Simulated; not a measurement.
Correlation energies of C9H10O2, SMILES `CCc1cccc(C(=O)O)c1` by basis set

Z-matrix (Å, degrees):
```
C
C 1 1.525
H 1 1.093 2 110.9
H 1 1.092 2 111.1 3 -120.3
H 1 1.093 2 110.9 3 119.4
C 2 1.501 1 112.2 3 -59.7
H 2 1.094 1 109.5 3 62.0
H 2 1.094 1 109.5 3 178.6
C 6 1.389 2 120.7 1 88.5
C 6 1.392 2 120.9 1 -89.3
C 9 1.391 6 120.8 2 -177.8
H 9 1.084 6 119.8 2 2.4
C 10 1.388 6 121.2 2 177.9
H 10 1.086 6 119.2 2 -2.4
C 11 1.391 9 120.2 6 -0.1
C 11 1.479 9 122.0 6 -180.0
H 13 1.084 10 119.9 6 179.7
H 15 1.083 11 118.8 9 -179.8
O 16 1.346 11 113.2 9 -0.1
O 16 1.204 11 124.8 9 -180.0
H 19 0.967 16 105.9 11 -180.0
```

The species carries charge 0 and has multiplicity 1. All single points use the PBE0-D4/def2-TZVP geometry. It is one conformer, not always the lowest. Frozen core, restricted reference. CBS rows extrapolate triple and quadruple zeta; past MP2 they add the triple-zeta difference.

| basis | HF (Eh) | MP2 corr. | CCSD corr. | (T) | CCSD(T) total |
| --- | --- | --- | --- | --- | --- |
| def2-SVP | ? | ? | -1.61391 | -0.06309 | ? |
| def2-TZVPP | -496.58785 | -1.90476 | ? | -0.09530 | ? |
| def2-QZVPP | -496.60896 | -2.03334 | – | – | – |
| CBS(def2) | ? | -2.12858 | -2.16450 | as TZ | ? |

Problem. Fill in the withheld values. (Estimate.)

Solution. Computed: def2-SVP HF (Eh): -496.02909; def2-SVP MP2 corr.: -1.55082; def2-SVP CCSD(T) total: -497.70609; def2-TZVPP CCSD corr.: -1.94068; def2-TZVPP CCSD(T) total: -498.62383; CBS(def2) HF (Eh): -496.61187; CBS(def2) CCSD(T) total: -498.87167.

Wall-clock times of runs on this molecule (21 atoms): PBE0-D4/def2-SVP single point, 4.3 s on 4 threads; PBE0-D4/def2-TZVPP single point, 10 s on one NVIDIA H100 GPU, with 4 threads; MP2/def2-QZVPP single point, 15 s on one NVIDIA H100 GPU, with 4 threads; CCSD(T)/def2-TZVPP single point, 51 s on one NVIDIA H100 GPU, with 4 threads. The processor was AMD EPYC 7R13. The hosts and some GPUs were shared, so the times are rough. The program was a development build.
